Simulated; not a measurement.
Input:

Input:
```yaml
crystal:
  periodic: [false, false, false]
  atoms:
    - {symbol: N, position_ang: [2.17533844, -0.44065570, 0.80233975]}
    - {symbol: C, position_ang: [0.89727492, -0.22678691, 0.28243848]}
    - {symbol: C, position_ang: [0.11191812, -1.30686737, -0.26337669]}
    - {symbol: C, position_ang: [-1.10819786, -0.85069848, -0.61061221]}
    - {symbol: S, position_ang: [-1.39826736, 0.79706330, -0.33886418]}
    - {symbol: C, position_ang: [0.21658550, 0.96200803, 0.29877111]}
    - {symbol: H, position_ang: [2.71591316, -1.12914558, 0.30054583]}
    - {symbol: H, position_ang: [2.70986845, 0.40214218, 0.94983233]}
    - {symbol: H, position_ang: [0.45923820, -2.32584087, -0.35209332]}
    - {symbol: H, position_ang: [0.55440502, 1.91848999, 0.66383940]}
basis:
  gaussian:
    orbitals: def2-TZVPD
hamiltonian:
  xc: {name: BHLYP}
magnetization: {spin_polarized: true, initial_magnetization: 1}
output: {forces: true}
```

Q: Predict the final energy.

A: -607.62872 Eh (BHLYP/def2-TZVPD). The basis has 267 functions.
